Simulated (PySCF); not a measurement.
PySCF input for 5-thiophen-2-ylpyrimidine (C₈H₆N₂S), SMILES c1csc(-c2cncnc2)c1, M06-2X/def2-SVP. Coordinates come from a r2SCAN-D4/def2-SVP optimisation. One conformer was computed; it need not be the lowest.

```python
import numpy as np
from pyscf import gto, scf, dft, lo
from pyscf.data import radii
from pyscf.prop.polarizability import rks as pol

mol = gto.M(
    atom='''
    C     2.89413988    0.64578229   -0.97861775
    C     3.20001472    0.06767916    0.23282924
    S     1.78584553   -0.42489356    1.07870943
    C     0.74311346    0.14118354   -0.19924755
    C    -0.70482291    0.01271868   -0.10521131
    C    -1.34418822   -0.90764096    0.74907599
    N    -2.66704856   -1.02238180    0.82916508
    C    -3.38395244   -0.22127120    0.03697452
    N    -2.90265013    0.69028622   -0.81302747
    C    -1.57921581    0.80943219   -0.87234861
    C     1.49719875    0.68970173   -1.22482963
    H     3.65023051    1.02190439   -1.67050170
    H     4.18221286   -0.09353576    0.67747513
    H    -0.74870281   -1.58006553    1.38290558
    H    -4.47572515   -0.31897210    0.09145790
    H    -1.18098979    1.57938069   -1.54619863
    H     1.05361184    1.08874196   -2.13920195
    ''',
    basis='def2-SVP',
    charge=0,
    spin=0,
    max_memory=1600,
    verbose=4,
)
mf = dft.RKS(mol, xc='m06-2x').density_fit(auxbasis='def2-universal-jkfit')
mf.grids.level = 4
mf.conv_tol = 1e-10
mf.max_cycle = 100
mf.kernel()
mf.analyze()

# [left out here: the lines that compute and print the populations, bond orders, multipoles, ESP charges and polarizability]
```

Output:

```
[...]
MO #138 energy= 1.81794346636041   occ= 0
MO #139 energy= 1.82145813758349   occ= 0
MO #140 energy= 1.83194403272802   occ= 0
MO #141 energy= 1.85286334512116   occ= 0
MO #142 energy= 1.85996016523027   occ= 0
MO #143 energy= 1.88604466881839   occ= 0
MO #144 energy= 1.91665092314661   occ= 0
MO #145 energy= 1.93326751115321   occ= 0
MO #146 energy= 1.95072532008371   occ= 0
MO #147 energy= 1.98111843463632   occ= 0
MO #148 energy= 1.99117769258979   occ= 0
MO #149 energy= 2.0061686330352    occ= 0
MO #150 energy= 2.02456013008161   occ= 0
MO #151 energy= 2.02903831533915   occ= 0
MO #152 energy= 2.05504653177298   occ= 0
MO #153 energy= 2.10792894076047   occ= 0
MO #154 energy= 2.14320641588651   occ= 0
MO #155 energy= 2.15120276375242   occ= 0
MO #156 energy= 2.19519375868259   occ= 0
MO #157 energy= 2.25111844665616   occ= 0
MO #158 energy= 2.2677712697409    occ= 0
MO #159 energy= 2.27326824981155   occ= 0
MO #160 energy= 2.32008293828757   occ= 0
MO #161 energy= 2.34222483852885   occ= 0
MO #162 energy= 2.35925758771486   occ= 0
MO #163 energy= 2.39710478546791   occ= 0
MO #164 energy= 2.43056223993216   occ= 0
MO #165 energy= 2.441284692093     occ= 0
MO #166 energy= 2.5249961393094    occ= 0
MO #167 energy= 2.54308786860105   occ= 0
MO #168 energy= 2.56955487464583   occ= 0
MO #169 energy= 2.57300711082813   occ= 0
MO #170 energy= 2.59827644462075   occ= 0
MO #171 energy= 2.60261345961319   occ= 0
MO #172 energy= 2.63828771691712   occ= 0
MO #173 energy= 2.65609630852351   occ= 0
MO #174 energy= 2.69418382902778   occ= 0
MO #175 energy= 2.70397743705624   occ= 0
MO #176 energy= 2.71348794938724   occ= 0
MO #177 energy= 2.87654735575109   occ= 0
MO #178 energy= 2.90737565612991   occ= 0
MO #179 energy= 2.92207907937336   occ= 0
MO #180 energy= 2.95252684929031   occ= 0
MO #181 energy= 2.97856320770347   occ= 0
MO #182 energy= 3.06399155588672   occ= 0
MO #183 energy= 3.06981166485648   occ= 0
MO #184 energy= 3.14765315205961   occ= 0
MO #185 energy= 3.18052861503095   occ= 0
MO #186 energy= 3.36653845774964   occ= 0
MO #187 energy= 3.40164018813193   occ= 0
MO #188 energy= 3.61688625997756   occ= 0
 ** Mulliken pop on meta-lowdin orthogonal AOs  **
 ** Mulliken pop  **
pop of  0 C 1s            1.99992
pop of  0 C 2s            0.96658
pop of  0 C 3s            0.00476
pop of  0 C 2px           1.04753
pop of  0 C 2py           1.04164
pop of  0 C 2pz           1.04882
pop of  0 C 3px           0.00599
pop of  0 C 3py           0.00278
pop of  0 C 3pz           0.00534
pop of  0 C 3dxy          0.00066
pop of  0 C 3dyz          0.00111
pop of  0 C 3dz^2         0.00103
pop of  0 C 3dxz          0.00081
pop of  0 C 3dx2-y2       0.00111
pop of  1 C 1s            1.99992
pop of  1 C 2s            1.01869
pop of  1 C 3s            0.00456
pop of  1 C 2px           1.04516
pop of  1 C 2py           1.08372
pop of  1 C 2pz           1.05095
pop of  1 C 3px           0.00496
pop of  1 C 3py           0.00489
pop of  1 C 3pz           0.00566
pop of  1 C 3dxy          0.00115
pop of  1 C 3dyz          0.00115
pop of  1 C 3dz^2         0.00092
pop of  1 C 3dxz          0.00199
pop of  1 C 3dx2-y2       0.00166
pop of  2 S 1s            2.00000
pop of  2 S 2s            1.99987
pop of  2 S 3s            1.65638
pop of  2 S 4s            0.00554
pop of  2 S 2px           1.99993
pop of  2 S 2py           1.99998
pop of  2 S 2pz           1.99996
pop of  2 S 3px           0.99615
pop of  2 S 3py           1.60843
pop of  2 S 3pz           1.43540
pop of  2 S 4px           0.01003
pop of  2 S 4py           0.00154
pop of  2 S 4pz           0.00324
pop of  2 S 3dxy          0.00878
pop of  2 S 3dyz          0.00534
pop of  2 S 3dz^2         0.00446
pop of  2 S 3dxz          0.01081
pop of  2 S 3dx2-y2       0.00361
pop of  3 C 1s            1.99992
pop of  3 C 2s            0.97972
pop of  3 C 3s            0.00547
pop of  3 C 2px           1.01578
pop of  3 C 2py           1.08295
pop of  3 C 2pz           1.01439
pop of  3 C 3px           0.00317
pop of  3 C 3py           0.00467
pop of  3 C 3pz           0.00387
pop of  3 C 3dxy          0.00095
pop of  3 C 3dyz          0.00135
pop of  3 C 3dz^2         0.00108
pop of  3 C 3dxz          0.00178
pop of  3 C 3dx2-y2       0.00135
pop of  4 C 1s            1.99992
pop of  4 C 2s            0.93742
pop of  4 C 3s            0.00555
pop of  4 C 2px           1.02170
pop of  4 C 2py           1.03014
pop of  4 C 2pz           1.02696
pop of  4 C 3px           0.00410
pop of  4 C 3py           0.00340
pop of  4 C 3pz           0.00376
pop of  4 C 3dxy          0.00112
pop of  4 C 3dyz          0.00114
pop of  4 C 3dz^2         0.00052
pop of  4 C 3dxz          0.00081
pop of  4 C 3dx2-y2       0.00084
pop of  5 C 1s            1.99991
pop of  5 C 2s            0.96611
pop of  5 C 3s            0.00600
pop of  5 C 2px           0.96660
pop of  5 C 2py           1.00318
pop of  5 C 2pz           0.99495
pop of  5 C 3px           0.00998
pop of  5 C 3py           0.00531
pop of  5 C 3pz           0.00450
pop of  5 C 3dxy          0.00207
pop of  5 C 3dyz          0.00109
pop of  5 C 3dz^2         0.00083
pop of  5 C 3dxz          0.00201
pop of  5 C 3dx2-y2       0.00146
pop of  6 N 1s            1.99993
pop of  6 N 2s            1.37219
pop of  6 N 3s            0.00948
pop of  6 N 2px           1.20636
pop of  6 N 2py           1.33552
pop of  6 N 2pz           1.30687
pop of  6 N 3px           0.00789
pop of  6 N 3py           0.00446
pop of  6 N 3pz           0.00410
pop of  6 N 3dxy          0.00150
pop of  6 N 3dyz          0.00258
pop of  6 N 3dz^2         0.00175
pop of  6 N 3dxz          0.00140
pop of  6 N 3dx2-y2       0.00203
pop of  7 C 1s            1.99991
pop of  7 C 2s            0.95256
pop of  7 C 3s            0.00702
pop of  7 C 2px           1.06506
pop of  7 C 2py           0.90632
pop of  7 C 2pz           0.90892
pop of  7 C 3px           0.00661
pop of  7 C 3py           0.01167
pop of  7 C 3pz           0.01073
pop of  7 C 3dxy          0.00206
pop of  7 C 3dyz          0.00177
pop of  7 C 3dz^2         0.00196
pop of  7 C 3dxz          0.00195
pop of  7 C 3dx2-y2       0.00264
pop of  8 N 1s            1.99993
pop of  8 N 2s            1.37231
pop of  8 N 3s            0.00948
pop of  8 N 2px           1.29719
pop of  8 N 2py           1.28126
pop of  8 N 2pz           1.27119
pop of  8 N 3px           0.00776
pop of  8 N 3py           0.00458
pop of  8 N 3pz           0.00410
pop of  8 N 3dxy          0.00128
pop of  8 N 3dyz          0.00251
pop of  8 N 3dz^2         0.00169
pop of  8 N 3dxz          0.00131
pop of  8 N 3dx2-y2       0.00245
pop of  9 C 1s            1.99991
pop of  9 C 2s            0.96574
pop of  9 C 3s            0.00608
pop of  9 C 2px           0.94993
pop of  9 C 2py           1.01385
pop of  9 C 2pz           0.99489
pop of  9 C 3px           0.01141
pop of  9 C 3py           0.00448
pop of  9 C 3pz           0.00389
pop of  9 C 3dxy          0.00211
pop of  9 C 3dyz          0.00114
pop of  9 C 3dz^2         0.00081
pop of  9 C 3dxz          0.00197
pop of  9 C 3dx2-y2       0.00142
pop of  10 C 1s           1.99992
pop of  10 C 2s           0.96941
pop of  10 C 3s           0.00483
pop of  10 C 2px          1.02945
pop of  10 C 2py          1.04225
pop of  10 C 2pz          1.06831
pop of  10 C 3px          0.00577
pop of  10 C 3py          0.00319
pop of  10 C 3pz          0.00500
pop of  10 C 3dxy         0.00072
pop of  10 C 3dyz         0.00101
pop of  10 C 3dz^2        0.00080
pop of  10 C 3dxz         0.00107
pop of  10 C 3dx2-y2      0.00100
pop of  11 H 1s           0.87024
pop of  11 H 2s           0.00916
pop of  11 H 2px          0.00069
pop of  11 H 2py          0.00030
pop of  11 H 2pz          0.00058
pop of  12 H 1s           0.85551
pop of  12 H 2s           0.01001
pop of  12 H 2px          0.00121
pop of  12 H 2py          0.00021
pop of  12 H 2pz          0.00026
pop of  13 H 1s           0.87723
pop of  13 H 2s           0.00998
pop of  13 H 2px          0.00047
pop of  13 H 2py          0.00080
pop of  13 H 2pz          0.00065
pop of  14 H 1s           0.87130
pop of  14 H 2s           0.01144
pop of  14 H 2px          0.00155
pop of  14 H 2py          0.00034
pop of  14 H 2pz          0.00031
pop of  15 H 1s           0.87805
pop of  15 H 2s           0.00960
pop of  15 H 2px          0.00033
pop of  15 H 2py          0.00089
pop of  15 H 2pz          0.00064
pop of  16 H 1s           0.87493
pop of  16 H 2s           0.00836
pop of  16 H 2px          0.00026
pop of  16 H 2py          0.00032
pop of  16 H 2pz          0.00103
 [note: PySCF takes these on meta-Lowdin orbitals]
 ** Mulliken atomic charges  **
charge of    0C =     -0.12806
charge of    1C =     -0.22538
charge of    2S =      0.25056
charge of    3C =     -0.11645
charge of    4C =     -0.03739
charge of    5C =      0.03599
charge of    6N =     -0.25608
charge of    7C =      0.12083
charge of    8N =     -0.25705
charge of    9C =      0.04238
charge of   10C =     -0.13272
charge of   11H =      0.11903
charge of   12H =      0.13279
charge of   13H =      0.11086
charge of   14H =      0.11507
charge of   15H =      0.11050
charge of   16H =      0.11510
Dipole moment(X, Y, Z, Debye):  2.86618,  0.42864, -0.57161
Mulliken charges [-0.0031 -0.1058  0.1217 -0.1412 -0.0032  0.037  -0.1706  0.1011 -0.1715
  0.0466 -0.0091  0.0376  0.0746  0.0502  0.0578  0.0445  0.0333] spin [0. 0. 0. 0. 0. 0. 0. 0. 0. 0. 0. 0. 0. 0. 0. 0. 0.]
lowdin charges [-0.0705 -0.1889  0.4383 -0.1846 -0.0853  0.0421 -0.096   0.0525 -0.0971
  0.0521 -0.0632  0.0406  0.0363  0.0275  0.0267  0.0315  0.0381] spin [0. 0. 0. 0. 0. 0. 0. 0. 0. 0. 0. 0. 0. 0. 0. 0. 0.]
meta_lowdin charges [-0.1281 -0.2254  0.2506 -0.1164 -0.0374  0.036  -0.2561  0.1208 -0.2571
  0.0424 -0.1327  0.119   0.1328  0.1109  0.1151  0.1105  0.1151] spin [0. 0. 0. 0. 0. 0. 0. 0. 0. 0. 0. 0. 0. 0. 0. 0. 0.]
IAO charges [-0.1706 -0.2979  0.3302 -0.1522 -0.0554  0.0147 -0.2809  0.1129 -0.282
  0.0215 -0.1716  0.1578  0.1703  0.1485  0.1552  0.1476  0.1518] spin [0. 0. 0. 0. 0. 0. 0. 0. 0. 0. 0. 0. 0. 0. 0. 0. 0.]
bond order C1-C2: Mayer 1.565, Wiberg (Lowdin) 1.650
bond order C1-S3: Mayer 0.068, Wiberg (Lowdin) 0.152
bond order C2-S3: Mayer 1.170, Wiberg (Lowdin) 1.331
bond order C1-C4: Mayer 0.028, Wiberg (Lowdin) 0.101
bond order C2-C4: Mayer 0.096, Wiberg (Lowdin) 0.157
bond order S3-C4: Mayer 1.148, Wiberg (Lowdin) 1.259
bond order C4-C5: Mayer 1.049, Wiberg (Lowdin) 1.116
bond order C5-C6: Mayer 1.341, Wiberg (Lowdin) 1.390
bond order C6-N7: Mayer 1.547, Wiberg (Lowdin) 1.622
bond order C5-C8: Mayer 0.091, Wiberg (Lowdin) 0.119
bond order C6-C8: Mayer 0.002, Wiberg (Lowdin) 0.105
bond order N7-C8: Mayer 1.482, Wiberg (Lowdin) 1.608
bond order C6-N9: Mayer 0.080, Wiberg (Lowdin) 0.108
bond order C8-N9: Mayer 1.477, Wiberg (Lowdin) 1.603
bond order C5-C10: Mayer 1.351, Wiberg (Lowdin) 1.381
bond order N7-C10: Mayer 0.081, Wiberg (Lowdin) 0.108
bond order C8-C10: Mayer 0.002, Wiberg (Lowdin) 0.105
bond order N9-C10: Mayer 1.547, Wiberg (Lowdin) 1.627
bond order C1-C11: Mayer 1.272, Wiberg (Lowdin) 1.323
bond order S3-C11: Mayer 0.062, Wiberg (Lowdin) 0.149
bond order C4-C11: Mayer 1.549, Wiberg (Lowdin) 1.568
bond order C1-H12: Mayer 0.988, Wiberg (Lowdin) 0.934
bond order C2-H13: Mayer 0.967, Wiberg (Lowdin) 0.963
bond order C6-H14: Mayer 0.980, Wiberg (Lowdin) 0.931
bond order C8-H15: Mayer 0.969, Wiberg (Lowdin) 0.943
bond order C10-H16: Mayer 0.980, Wiberg (Lowdin) 0.931
bond order C11-H17: Mayer 0.981, Wiberg (Lowdin) 0.931
dipole / D [ 2.8662  0.4286 -0.5716] traceless quadrupole (Buckingham) / D A [[ 3.4083  0.832  -0.5526]
 [ 0.832  -4.2987 -2.5575]
 [-0.5526 -2.5575  0.8904]]
ESP charges [-0.2792 -0.1533  0.0322 -0.038  -0.5188  0.6588 -0.7824  0.7267 -0.7678
  0.5943 -0.0453  0.1898  0.1932  0.0142  0.0137  0.0297  0.1322]
Isotropic polarizability 109.233264539
Polarizability anisotropy 91.3675967327
 [note: both in bohr^3. PySCF forms this anisotropy from the diagonal elements alone (xx 169.18, yy 69.91, zz 88.61). The tensor is not diagonal in these axes (xy 6.95, xz -1.91, yz -27.16), so the true, rotation-invariant anisotropy is larger]
```

Self-consistency was reached.

Cost: about 12 core-minutes (a rough figure).
